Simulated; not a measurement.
Consider the ligand exchange at the Al–O bond: `C[O][AlH][CH2]Cl` + NH₃ → `[NH2][AlH][CH2]Cl` + CH₃OH.

Program: an electronic-structure code. Geometries: PBE0-D4/def2-TZVP. ΔE: electronic, gas phase. CCSD(T)/CBS adds triple-zeta CCSD(T) − MP2 to the extrapolated MP2 energy (def2 sets, frozen cores). This one scheme is used for every species. DFT in def2-TZVPP. Each species was taken in one conformer, which may not be the lowest. Close contacts that the SMILES don't draw, and that count in the energies: Cl···Al 2.55 Å in `C[O][AlH][CH2]Cl`; Cl···Al 2.70 Å in `[NH2][AlH][CH2]Cl`.

Task: Is it downhill or uphill in electronic energy at CCSD(T)/CBS, and by how much? (Best estimate.)

Result: The calculation gave: Uphill: ΔE = +10.5 kcal/mol.

Task: What do these levels give: ωB97X-V, B2PLYP, PBE, HF/def2-TZVPP, SCS-MP2/def2-TZVPP, SCS-MP2/def2-QZVPP? (An estimate is asked.)

Result: the program gave: ωB97X-V 10.5, B2PLYP 10.7, PBE 9.6, HF/def2-TZVPP 10.5, SCS-MP2/def2-TZVPP 10.9, SCS-MP2/def2-QZVPP 10.7 kcal/mol.

Largest T1 diagnostic among the species: 0.011.

The D4 term adds +0.8 kcal/mol with B3LYP and +0.5 kcal/mol with PBE0; it sums over pairs of atoms, weighted by their polarisabilities, and B3LYP, whose exchange is more repulsive, gets the larger term.

B3LYP here is the variant with VWN-RPA as its local correlation; programs differ in this.

Wall times of runs on species here (4 to 11 atoms): PBE0-D4/def2-TZVPP single point (4 runs), 0.46 to 3.8 s each on 2 to 4 threads; CCSD(T)/def2-QZVPP single point (2 runs), 10 to 87 s each on 2 threads. They ran on AMD EPYC 7R13 or Arm Neoverse V1 (where recorded). Some hosts were shared, and the program was a development build.
